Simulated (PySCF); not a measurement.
`O=C[C@@H]1C=COC1=O`, C5H4O3

Geometry:
```csv
atom,x (Å),y (Å),z (Å)
O1,2.305,-0.675,0.436
C2,1.217,-1.163,0.401
C3,0.015,-0.570,-0.313
C4,0.225,0.777,-0.922
C5,-0.570,1.636,-0.297
O6,-1.348,1.051,0.675
C7,-1.074,-0.266,0.731
O8,-1.595,-1.033,1.481
H9,0.967,-2.109,0.912
H10,-0.356,-1.327,-1.011
H11,0.931,0.986,-1.699
H12,-0.715,2.692,-0.422
```

Computed, not measured: GIAO HF/pcSseg-1 magnetisability, rotational g tensor and spin-rotation constants, non-relativistic, gas phase (PySCF). Geometry: GFN2-xTB.

Problem. Give the nuclear spin-rotation constants along the inertial axes (H = +C I·J) beside the isotropic shieldings.

Solution. Rotational constants 3.3088, 2.1187, 1.4550 GHz. A star marks the isotopologue with that one atom substituted, in its own axes.
| atom | isotope | Caa (kHz) | Cbb (kHz) | Ccc (kHz) | mean (kHz) | σ (ppm) |
| --- | --- | --- | --- | --- | --- | --- |
| H9 | 1H | -0.277 | 0.221 | -0.132 | -0.063 | 22.6 |
| H10 | 1H | -0.346 | -0.260 | 0.064 | -0.181 | 28.4 |
| H11 | 1H | -0.155 | 0.039 | -0.156 | -0.091 | 26.1 |
| H12 | 1H | -0.245 | 0.090 | -0.133 | -0.096 | 25.1 |
| O1 | 17O* | -2.419 | -1.722 | -0.455 | -1.532 | -365.2 |
| C2 | 13C* | 1.341 | 1.077 | 0.405 | 0.941 | -2.4 |
| C3 | 13C* | 0.619 | 0.403 | 0.257 | 0.426 | 139.5 |
| C4 | 13C* | 0.709 | 0.964 | 0.226 | 0.633 | 80.4 |
| C5 | 13C* | 0.816 | 1.131 | 0.318 | 0.755 | 40.4 |
| O6 | 17O* | -0.706 | -0.688 | -0.220 | -0.538 | 114.4 |
| C7 | 13C* | 1.490 | 0.710 | 0.476 | 0.892 | 15.1 |
| O8 | 17O* | -1.325 | -1.448 | -0.231 | -1.001 | -111.4 |

For the geometry as given, no vibrational averaging.

Problem. How do the rotational constants and the g tensor change when H9, H10, H11, H12 are replaced by deuterium?

Solution. Constants 2.9701, 2.0293, 1.3769 GHz; g -0.0439, -0.0438, -0.0183, against -0.0475, -0.0463, -0.0193 before.

Run time: the PySCF run behind this (12 atoms in its input) took 9.7 s (wall time) on one thread of Arm Neoverse V1, with a peak memory of 0.76 GiB. The host was shared with other jobs.
